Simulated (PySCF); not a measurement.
Finite-field polarisability of Ra²⁺ (radium, charge +2)

[Rn], closed-shell 1S. Computed with PySCF 2.14 in ANO-RCC-VTZP (9s8p5d3f2g, 97 functions), with the spin-free X2C one-electron Hamiltonian (Gaussian nucleus). Frozen: [Xe] 4f14 5d10. Energy changes in a uniform field (μhartree):

```json
{"axis": "x", "F (au)": "0.004", "HF": "-98.720", "MP2": "-99.764", "CCSD": "-99.590", "CCSD(T)": "-99.726"}
{"axis": "x", "F (au)": "0.008", "HF": "-394.943", "MP2": "-399.123", "CCSD": "-398.424", "CCSD(T)": "-398.970"}
```

Task: Derive α along x at CCSD(T) from the two fields.

Result: With ΔE = −αF²/2 − γF⁴/24, α = −(16 ΔE(F) − ΔE(2F))/(6F²) = 12.47 bohr³.

Task: And the mean polarisability at each level?

Result: HF 12.34, MP2 12.47, CCSD 12.45, CCSD(T) 12.47 bohr³.

The basis has no added diffuse functions, which lowers α.
